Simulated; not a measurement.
The numbers below are computed, except where a source is named.
Hg3+, 77 electrons, occupied as [Kr] 4d10 4f14 5s2 5p5.5 5d9 6s0.5 (fractional occupations, a model configuration). Code: a radial shooting solver on a logarithmic mesh with Libxc functionals. Model: Dirac Kohn-Sham, RPBE, spin-unpolarised, spherical densities, finite nucleus; open shells are shared between the two j in proportion to 2j + 1; Fermi nuclear charge, rms radius 5.4648 fm.

Spin-orbit splittings of the eigenvalues, e(l+1/2) - e(l-1/2), with zeta = 2 splitting/(2l+1) and mean radii in bohr:

shell  occ.  splitting (eV)  zeta (eV)  <r> j=l-1/2  <r> j=l+1/2
2p        6            1947       1298      0.05693      0.06560
3p        6           431.4      287.6       0.1704       0.1863
3d       10           92.44      36.98       0.1621       0.1670
4p        6           104.1      69.43       0.4011       0.4352
4d       10           19.43      7.770       0.4423       0.4534
4f       14           4.200      1.200       0.4785       0.4852
5p      5.5           18.60      12.40       0.9650        1.056
5d        9           2.150     0.8600        1.339        1.382
6p        0           2.321      1.547        2.568        2.787
6d        0          0.2547     0.1019        3.837        3.903

Time and hardware: the run behind this took 0.25 s on one thread of Arm Neoverse N1. The host was shared with other jobs.
